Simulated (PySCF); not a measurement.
# Vibration and rotation of BAt⁻

UHF-CCSD(T) constants of BAt⁻, ²Π (doublet), unpaired electrons π ↑ (basis B def2-SVPD, At def2-SVPD with ECP60; scalar-relativistic core potentials; PySCF 2.14; masses 11.0093 and 209.9871 u):

- ωe: 257.2 cm⁻¹
- ωexe: 3.44 cm⁻¹
- Be: 0.24081 cm⁻¹
- αe: 0.00388 cm⁻¹
- D (centrifugal): 8.44e-07 cm⁻¹

(1) Give the vibrational terms G(v) and spacings up to v = 6.

Correlated steps freeze 5 core orbitals. Spin–orbit coupling is left out, which matters for elements this heavy, above all for dissociation energies. The state was picked by a PBE0 search and need not be the measured ground state.

## Answers

(1) G(v) = ωe(v+½) − ωexe(v+½)².

```json
{"v": "0", "G(v) (cm⁻¹)": "127.7", "G(v) − G(v−1)": "", "Bv (cm⁻¹)": "0.2389"}
{"v": "1", "G(v) (cm⁻¹)": "378.1", "G(v) − G(v−1)": "250.3", "Bv (cm⁻¹)": "0.2350"}
{"v": "2", "G(v) (cm⁻¹)": "621.5", "G(v) − G(v−1)": "243.4", "Bv (cm⁻¹)": "0.2311"}
{"v": "3", "G(v) (cm⁻¹)": "858.1", "G(v) − G(v−1)": "236.6", "Bv (cm⁻¹)": "0.2272"}
{"v": "4", "G(v) (cm⁻¹)": "1087.7", "G(v) − G(v−1)": "229.7", "Bv (cm⁻¹)": "0.2233"}
{"v": "5", "G(v) (cm⁻¹)": "1310.5", "G(v) − G(v−1)": "222.8", "Bv (cm⁻¹)": "0.2195"}
{"v": "6", "G(v) (cm⁻¹)": "1526.5", "G(v) − G(v−1)": "215.9", "Bv (cm⁻¹)": "0.2156"}
```
